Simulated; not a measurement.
Relaxation of a periodic cell of 21 atoms, B9H2SN9 (surface hBN monolayer, adsorbate H2S), to a largest force component of 0.03 eV/Å in at most 60 steps.

The calculation used DFT PBE, scalar-relativistic, plane waves, PAW. Settings: cutoff 420 eV, k mesh 2x2x1, fermi-dirac smearing 0.02 eV, no spin polarisation.

```xyz
21
Lattice="7.5300 0.0000 0.0000 -3.7650 6.5212 0.0000 0.0000 0.0000 12.0000" Properties=species:S:1:pos:R:3
B 0.000 0.000 1.000
N 1.255 0.725 1.000
B -1.255 2.174 1.000
N 0.000 2.898 1.000
B -2.510 4.347 1.000
N -1.255 5.072 1.000
B 2.510 0.000 1.000
N 3.765 0.725 1.000
B 1.255 2.174 1.000
N 2.510 2.898 1.000
B 0.000 4.347 1.000
N 1.255 5.072 1.000
B 5.020 0.000 1.000
N 6.275 0.725 1.000
B 3.765 2.174 1.000
N 5.020 2.898 1.000
B 2.510 4.347 1.000
N 3.765 5.072 1.000
S 6.900 0.321 2.790
H 5.601 0.575 2.990
H 6.743 -0.993 2.990
```

Problem. Where does it end, and by what steps?

Solution. The forces met the threshold. The force dipped under the threshold on the way, but the program's further checks kept it going. Limits of this set-up: slab without dipole correction, no dispersion correction for a molecule that may bind weakly. After 19 steps the energy has fallen by 5.520 eV; S19 moved furthest, 2.15 Å. The start is strongly strained (largest force component 8 eV/Å), so its close contacts needn't be bonds. Parted: B1–S19, N14–S19.

| step | energy less start (eV) | largest force component (eV/Å) | accepted |
| --- | --- | --- | --- |
| 0 | 0.0000 | 8.254 | yes |
| 1 | -2.2945 | 5.854 | yes |
| 2 | -3.6569 | 3.060 | yes |
| 3 | -4.2070 | 2.140 | yes |
| 4 | -4.7153 | 1.587 | yes |
| 5 | -5.1088 | 0.936 | yes |
| 6 | -5.3205 | 0.451 | yes |
| 7 | -5.4268 | 0.228 | yes |
| 8 | -5.4795 | 0.156 | yes |
| 9 | -5.5043 | 0.118 | yes |
| 10 | -5.5136 | 0.190 | yes |
| 11 | -5.5163 | 0.261 | yes |
| 12 | -5.5189 | 0.007 | yes |
| 13 | -5.5189 | 0.006 | yes |
| 14 | -5.5153 | 0.281 | no |
| 15 | -5.5192 | 0.037 | yes |
| 16 | -5.5194 | 0.020 | yes |
| 17 | -5.5194 | 0.019 | yes |
| 18 | -5.5196 | 0.006 | yes |
| 19 | -5.5196 | 0.009 | yes |

```xyz
21
Lattice="7.5300 0.0000 0.0000 -3.7650 6.5212 0.0000 0.0000 0.0000 12.0000" Properties=species:S:1:pos:R:3
B -0.052 0.014 0.756
N 1.203 0.737 0.750
B -1.307 2.187 0.754
N -0.052 2.911 0.753
B -2.562 4.360 0.757
N -1.307 5.085 0.755
B 2.457 0.013 0.753
N 3.713 0.737 0.754
B 1.202 2.186 0.753
N 2.458 2.911 0.755
B -0.053 4.360 0.754
N 1.203 5.085 0.755
B 4.967 0.013 0.753
N 6.222 0.737 0.756
B 3.712 2.187 0.754
N 4.968 2.911 0.758
B 2.457 4.360 0.755
N 3.713 5.085 0.762
S 7.021 0.065 4.924
H 6.041 0.604 4.164
H 7.125 -0.998 4.096
```

The run took 90 s on 1 thread of Intel(R) Xeon(R) Platinum 8488C (Sapphire Rapids), with other jobs on the host, peak memory 0.78 GiB.
